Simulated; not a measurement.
`N=CC(N)BF` + H₂S → `FBS` + `N=CCN`  (ligand exchange at a B–C bond)

Isolated molecules relaxed with PBE0-D4/def2-TZVP; ΔE leaves out vibrations. CBS: MP2 limit from def2 TZ/QZ plus the TZ coupled-cluster correction, frozen cores. This one scheme is used for every species. Functionals use def2-TZVPP. One conformer a species, not always the lowest.

```csv
level,ΔE (kJ/mol),difference from CCSD(T)/CBS
r2SCAN-D4,-89.1,-5.9
PBE0-D4,-87.5,-4.3
B2PLYP,-87.3,-4.1
r2SCAN,-90.0,-6.8
MP2/def2-TZVPP,-86.2,-3.0
SCS-MP2/def2-TZVPP,-85.4,-2.2
CCSD/def2-TZVPP,-83.3,-0.1
HF/def2-QZVPP,-85.8,-2.6
HF/CBS(def2),-85.7,-2.5
CCSD/CBS(def2),-82.4,0.8
CCSD(T)/CBS,-83.2,0
```

Largest T1 diagnostic among the species: 0.014.

The D4 term adds +3.4 kJ/mol with B3LYP and +2.2 kJ/mol with PBE0; it sums over pairs of atoms, weighted by their polarisabilities, and B3LYP, whose exchange is more repulsive, gets the larger term.

B3LYP here is the variant with VWN-RPA as its local correlation; programs differ in this.

CCSD(T)/CBS has its own doubt, a few kJ/mol and more with outer-core shells, so smaller differences from it don't rank the levels.

Wall-clock times of runs on species here (3 to 12 atoms): PBE0-D4/def2-TZVPP single point (4 runs), 0.25 to 3 s each on 2 to 4 threads; CCSD(T)/def2-QZVPP single point (2 runs), 8 s to 3.1 min each on 2 threads. The processor was Arm Neoverse V1 (where recorded). Some hosts were shared, so the times are rough. The program was a development build.
